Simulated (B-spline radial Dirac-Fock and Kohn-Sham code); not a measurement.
Compton profile of Db⁺

System: dubnium as Db⁺ in the configuration [Rn] 5f14 6d2 7s2 (predicted ground configuration).

The run's input, task.json:

```json
{"items": [{
  "Z": 105,
  "q": 1,
  "cfg": [[1, 0, 2], [2, 0, 2], [2, 1, 6], [3, 0, 2], [3, 1, 6], [3, 2, 10], [4, 0, 2], [4, 1, 6], [4, 2, 10], [4, 3, 14], [5, 0, 2], [5, 1, 6], [5, 2, 10], [5, 3, 14], [6, 0, 2], [6, 1, 6], [6, 2, 2], [7, 0, 2]],
  "A": 268,
  "rrms": 5.9599,
  "do": ["scatter"],
  "s": [0.0, 0.04, 0.05, 0.06, 0.07, 0.09, 0.11, 0.14, 0.18, 0.22, 0.28, 0.35, 0.44, 0.55, 0.68, 0.86, 1.07, 1.34, 1.68, 2.1, 2.63, 3.29, 4.12],
  "pz": [0, 0.1, 0.2, 0.3, 0.4, 0.5, 0.6, 0.8, 1.0, 1.2, 1.4, 1.6, 1.8, 2.0, 2.5, 3.0, 4.0, 5.0, 7.0, 10.0, 15.0, 20.0, 30.0, 40.0, 60.0, 100.0],
  "hv_scatter": [2000, 5000, 8047.8, 10000, 17479.3, 100000, 200000, 1000000]
}]}
```

Run with: `python xray_run.py task.json out`

Calculated with an atomic code on a B-spline grid, using the impulse approximation on Dirac-Fock orbitals of the configuration average with a finite nucleus. pz is in atomic units of momentum; subshell profiles are per electron, for a selection of subshells; open shells are spread over both j values by their weights.

| pz | J total | J 4p3/2 | J 4d3/2 | J 5f5/2 | J 7s1/2 |
| --- | --- | --- | --- | --- | --- |
| 0 | 12.18 | 0.0654 | 0.0477 | 0.116 | 1.25 |
| 0.1 | 12.01 | 0.0654 | 0.0477 | 0.116 | 1.17 |
| 0.2 | 11.55 | 0.0654 | 0.0477 | 0.116 | 0.952 |
| 0.3 | 10.96 | 0.0654 | 0.0477 | 0.116 | 0.682 |
| 0.4 | 10.38 | 0.0654 | 0.0477 | 0.116 | 0.433 |
| 0.5 | 9.901 | 0.0654 | 0.0477 | 0.116 | 0.250 |
| 0.6 | 9.522 | 0.0654 | 0.0477 | 0.116 | 0.140 |
| 0.8 | 8.934 | 0.0654 | 0.0477 | 0.116 | 0.0666 |
| 1 | 8.375 | 0.0653 | 0.0477 | 0.116 | 0.0619 |
| 1.2 | 7.792 | 0.0653 | 0.0477 | 0.116 | 0.0567 |
| 1.4 | 7.235 | 0.0652 | 0.0477 | 0.115 | 0.0432 |
| 1.6 | 6.750 | 0.0650 | 0.0477 | 0.114 | 0.0285 |
| 1.8 | 6.349 | 0.0648 | 0.0477 | 0.112 | 0.0172 |
| 2 | 6.022 | 0.0645 | 0.0476 | 0.109 | 0.0101 |
| 2.5 | 5.390 | 0.0633 | 0.0476 | 0.0986 | 0.00466 |
| 3 | 4.826 | 0.0615 | 0.0474 | 0.0847 | 0.00444 |
| 4 | 3.694 | 0.0554 | 0.0467 | 0.0545 | 0.00260 |
| 5 | 2.796 | 0.0465 | 0.0448 | 0.0304 | 0.000906 |
| 7 | 1.891 | 0.0263 | 0.0368 | 0.00726 | 0.000518 |
| 10 | 1.271 | 0.00830 | 0.0196 | 0.00196 | 0.000169 |
| 15 | 0.6656 | 0.00513 | 0.00396 | 0.00154 | 6.66e-05 |
| 20 | 0.3868 | 0.00324 | 0.00208 | 0.000671 | 2.60e-05 |
| 30 | 0.1603 | 0.000478 | 0.00149 | 8.52e-05 | 6.54e-06 |
| 40 | 0.07941 | 0.000360 | 0.000578 | 1.17e-05 | 4.12e-06 |
| 60 | 0.02687 | 0.000175 | 6.88e-05 | < 1e-6 | < 1e-6 |
| 100 | 0.006862 | 1.79e-05 | 2.22e-06 | < 1e-6 | < 1e-6 |

J(0) = 12.18. The 7s1/2 subshell gives the largest part, 21 %.

Mean momentum ⟨p⟩ by subshell (a.u.): 1s1/2 148, 2s1/2 52.3, 2p1/2 67.0, 2p3/2 48.4, 3s1/2 25.1, 3p1/2 29.8, 3p3/2 24.2, 3d3/2 29.1, 3d5/2 27.6, 4s1/2 13.5, 4p1/2 15.2, 4p3/2 13.0, 4d3/2 14.7, 4d5/2 14.1, 4f5/2 15.7, 4f7/2 15.5, 5s1/2 7.11, 5p1/2 7.69, 5p3/2 6.60, 5d3/2 6.85, 5d5/2 6.56, 5f5/2 5.83, 5f7/2 5.67, 6s1/2 3.09, 6p1/2 3.15, 6p3/2 2.47, 6d3/2 1.86, 6d5/2 1.74, 7s1/2 0.910.
